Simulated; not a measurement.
Reactions of C₄H₁₀O, SMILES `CCCOC`.

Computed with an electronic-structure code on PBE0-D4/def2-TZVP structures; ΔE is electronic, products minus reactants. CCSD(T)/CBS adds triple-zeta CCSD(T) − MP2 to the extrapolated MP2 energy (def2 sets, frozen cores). This one scheme is used for every species. DFT in def2-TZVPP. Elements past krypton have def2 core potentials. For Ge, In, Sn outer-core shells are correlated without core-valence functions, which leaves a few kJ/mol of doubt a bond. Scalar relativity is left out up to krypton. One conformer a species, not always the lowest.

| reaction | CCSD(T)/CBS(def2) (kJ/mol) |
| --- | --- |
| `CCCOC` + H–F → `COCCF` + CH₄ | 44 |
| `CCCOC` + `[AlH2][SH]` → `CCC[S][AlH2]` + CH₃OH | ? |
| `CCCOC` + `[OH][In]([F])[F]` → `C[O][In]([F])[F]` + `CCCO` | 25 |
| `CCCOC` + `N[SiH2][AlH2]` → `CN[SiH2][AlH2]` + `CCOC` | ? |
| `CCCOC` + H₂ → `CCOC` + CH₄ | ? |
| `CCCOC` + `O[SiH2][S][GeH3]` → `CO[SiH2][S][GeH3]` + `CCCO` | 17 |
| `CCCOC` + `BF` → `COCBF` + `CC` | -25 |
| `CCCOC` + CH₃NH₂ → `CNCOC` + `CC` | 4 |
| `CCCOC` + `[OH][Al]([Cl])[Cl]` → `CC[O][Al]([Cl])[Cl]` + `COC` | 59 |
| `CCCOC` + `C[NH][SnH]([F])[Cl]` → `CC[N](C)[SnH]([F])[Cl]` + `COC` | 26 |

Problem. Fill in the missing values. (An estimate is asked.)

Solution. The program gave: `CCCOC` + `[AlH2][SH]` → `CCC[S][AlH2]` + CH₃OH: -14.4 kJ/mol; `CCCOC` + `N[SiH2][AlH2]` → `CN[SiH2][AlH2]` + `CCOC`: +45.2 kJ/mol; `CCCOC` + H₂ → `CCOC` + CH₄: -68.1 kJ/mol.

Largest T1 diagnostic: 0.018, for `[OH][In]([F])[F]`.

Wall times of runs on species here (2 to 16 atoms): PBE0-D4/def2-TZVPP single point (26 runs), 0.05 to 6.5 s each on 2 to 4 threads, plus one NVIDIA H100 GPU for 2 of the runs; CCSD(T)/def2-TZVPP single point (26 runs), 0.1 s to 15 min each on 2 to 4 threads, plus one NVIDIA H100 GPU for 2 of the runs. They ran on various AMD EPYC, Arm Neoverse and Intel Xeon processors (where recorded). Some hosts and some GPUs were shared, and the program was a development build.
